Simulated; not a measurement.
Results of a calculation; reference values are marked as such.
U V, configuration [Rn] 5f2. Level of theory: Dirac Kohn-Sham, PBE, spin-unpolarised, spherical densities, finite nucleus; open shells are shared between the two j in proportion to 2j + 1; Fermi nuclear charge, rms radius 5.8571 fm (a radial shooting solver on a logarithmic mesh with Libxc functionals).

Spin-orbit splittings of the eigenvalues, e(l+1/2) - e(l-1/2), with zeta = 2 splitting/(2l+1) and mean radii in bohr:

| shell | occ. | splitting (eV) | zeta (eV) | <r> j=l-1/2 | <r> j=l+1/2 |
|---|---|---|---|---|---|
| 2p | 6 | 3827 | 2551 | 0.04577 | 0.05599 |
| 3p | 6 | 881.6 | 587.7 | 0.1382 | 0.1566 |
| 3d | 10 | 178.9 | 71.57 | 0.1351 | 0.1405 |
| 4p | 6 | 229.8 | 153.2 | 0.3183 | 0.3548 |
| 4d | 10 | 42.29 | 16.92 | 0.3516 | 0.3626 |
| 4f | 14 | ? | ? | 0.3520 | 0.3574 |
| 5p | 6 | 54.44 | 36.29 | 0.6944 | 0.7728 |
| 5d | 10 | 8.125 | 3.250 | 0.8648 | 0.8923 |
| 5f | 2 | 0.9756 | 0.2787 | 1.316 | 1.342 |
| 6p | 6 | 9.879 | 6.586 | 1.592 | 1.785 |

Estimate the 4f splitting.

Answer. 11.02 eV (zeta = 3.148 eV).

Cost: the run behind this took 0.29 s of wall time on one thread (processor not recorded).
